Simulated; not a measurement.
The numbers below are computed, except where a source is named.
Ionisation of the berkelium ion Bk+, [Rn] 5f9 7s1, to Bk2+, [Rn] 5f9, under several functionals. Scalar-relativistic Kohn-Sham, spin-polarised, spherical densities, point nucleus; open shells are filled with parallel spins first (spin-orbit coupling, left out, can overturn this in heavy ions); a radial shooting solver on a logarithmic mesh with Libxc functionals.

functional                          E(Bk+) (hartree)  Exc (hartree)  IE (eV)  -e(HOMO) (eV)  <r> HOMO (bohr)  IE error (eV)
AM05                                     -32062.5688      -505.6320   12.409          8.458            1.259         +0.509
PBEsol                                   -32069.7728      -512.7174   12.457          8.428            1.260         +0.557
exchange-only PBE                        -32071.2569      -514.0443   12.152          7.061            1.276         +0.252
B86b exchange with PBE correlation       -32079.2662      -522.1169   12.516          8.369            1.261         +0.616
RPBE                                     -32078.1968      -521.0742   12.379          8.297            1.264         +0.479

NIST Atomic Spectra Database: 11.9 eV (semi-empirical). Closest: exchange-only PBE. The Delta-SCF values span 0.36 eV, the total energies 16.70 hartree. The highest occupied level is 5f. Open shells are spherical and high-spin; term and fine-structure splittings are not resolved. Spin-orbit splitting is averaged out at the scalar-relativistic level.

Timing: 10 timed runs behind this took 0.49 to 0.55 s of wall time each (median 0.52 s), on one thread (processor not recorded).
